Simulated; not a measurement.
Results of a calculation; reference values are marked as such.
Neutral moscovium, 115 electrons, occupied as [Rn] 5f14 6d10 7s2 7p1 7d2 (a chosen configuration; the ground configuration is not known). Level of theory: Dirac Kohn-Sham, OLYP, spin-unpolarised, spherical densities, point nucleus; open shells fill j = l - 1/2 first (a radial shooting solver on a logarithmic mesh with Libxc functionals).

Normalised radial functions P(r) = r R(r) (large component), r in bohr:

r,7d5/2
0.001236,0.0000
0.001757,0.0000
0.002478,0.0000
0.003496,0.0001
0.004971,0.0002
0.007011,0.0006
0.00997,0.0014
0.01406,0.0032
0.01984,0.0070
0.02821,0.0141
0.03979,0.0242
0.05657,0.0337
0.0798,0.0310
0.1126,0.0044
0.1601,-0.0362
0.2258,-0.0410
0.321,0.0186
0.4528,0.0675
0.6388,0.0159
0.9083,-0.0889
1.281,-0.1122
1.822,-0.0153
2.57,0.1386
3.625,0.2830
5.154,0.3885
7.27,0.3779
10.34,0.2258
14.58,0.1025
20.57,0.0284

7d5/2 (empty): eigenvalue -0.899 eV, 4 radial nodes at r = 0.117, 0.294, 0.674, 1.89 bohr, <r> = 7.22 bohr, 90 % of the charge inside 11.1 bohr.

Timing: the run behind this took 0.37 s (wall time) on one thread (processor not recorded).
